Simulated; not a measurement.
Bk2+, configuration [Rn] 5f9. All-electron calculation, scalar-relativistic Kohn-Sham, HCTH/407, spin-polarised, spherical densities, point nucleus; open shells are filled with parallel spins first (spin-orbit coupling, left out, can overturn this in heavy ions). Program: a radial shooting solver on a logarithmic mesh with Libxc functionals.

Local quantities along the radius. ELF = 1/(1 + alpha^2) is the electron localisation function; alpha = (tau - tau_W)/tau_unif compares the Pauli kinetic energy density with that of the uniform gas (summed over spins); 4 pi r^2 rho is in e/bohr. tau is taken from the large components.

r (bohr),ELF,alpha,4 pi r^2 rho
0.0005179,1.000,0.01479,12.95
0.0007075,1.000,0.01675,19.36
0.0009743,1.000,0.01956,28.82
0.001331,0.999,0.02359,41.68
0.001818,0.999,0.02982,58.71
0.002504,0.998,0.04044,80.39
0.003421,0.997,0.05905,104.0
0.004674,0.991,0.09562,126.0
0.006436,0.969,0.1787,140.6
0.008793,0.877,0.3749,141.4
0.01201,0.597,0.8217,131.0
0.01654,0.345,1.378,124.5
0.0226,0.431,1.150,142.6
0.03088,0.687,0.6749,179.8
0.04252,0.723,0.6185,192.0
0.05809,0.448,1.110,162.8
0.07936,0.404,1.215,160.0
0.1093,0.689,0.6725,188.6
0.1493,0.522,0.9566,149.4
0.204,0.359,1.337,120.6
0.2809,0.706,0.6459,138.1
0.3837,0.507,0.9859,83.90
0.5243,0.360,1.332,48.27
0.722,0.639,0.7515,42.24
0.9863,0.452,1.101,24.92
1.347,0.498,1.005,14.34
1.856,0.526,0.9484,6.632
2.535,0.217,1.901,1.682
3.463,0.017,7.684,0.2174
4.769,0.000,64.37,0.01139
6.516,0.000,784.5,0.0002659

On this mesh the ELF has minima near r = 0.019, 0.068, 0.18, 0.45, 1.2 bohr, which separate the shells, and maxima near 0.036 (0.74), 0.11 (0.69), 0.28 (0.71), 0.72 (0.64), 1.6 (0.55).

The run behind this took 0.44 s of wall time on one thread of Intel Xeon Platinum 8375C. The host was shared, so the time is rough.
